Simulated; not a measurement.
Species: Hg2 (charge 0, singlet). 
Structure (B3LYP-D3(BJ)/def2-TZVP minimum search):
SMILES: [Hg].[Hg]
```xyz
2

Hg     0.0000     0.0000    -1.8733
Hg     0.0000     0.0000     1.8733
```
Charge 0, spin multiplicity 1.

Quantity: vertical ionisation energy (to the doublet state of charge +1; each state is the SCF solution reached for its spin), in eV. Valence correlation only, unless marked. Open shells are spin-unrestricted. Spin-orbit coupling is left out. The frozen core is the preceding noble-gas configuration, with the filled d and f shells of earlier blocks. Past Kr the def2 sets carry scalar-relativistic core potentials. CBS marks a two-point X^-3 extrapolation of the correlation energy; Hartree-Fock from the larger set.

| level | program | vertical ionisation energy (eV) |
|---|---|---|
| SVWN5/def2-TZVPD | unnamed code | 9.47 |
| PBE/def2-TZVPD | unnamed code | 9.07 |
| PBE0/def2-TZVPD | unnamed code | 9.00 |
| wB97X-V/def2-TZVPD | unnamed code | ? |
| CCSD/def2-SVPD | unnamed code | 9.26 |
| CCSD/def2-QZVPPD | unnamed code | ? |
| CCSD(T)/CBS(def2-TZVPPD,def2-QZVPPD) | unnamed code | ? |

Q: Fill in the missing entries.

A: 
- wB97X-V/def2-TZVPD, vertical ionisation energy (eV): 9.08
- CCSD/def2-QZVPPD, vertical ionisation energy (eV): 9.37
- CCSD(T)/CBS(def2-TZVPPD,def2-QZVPPD), vertical ionisation energy (eV): 9.57
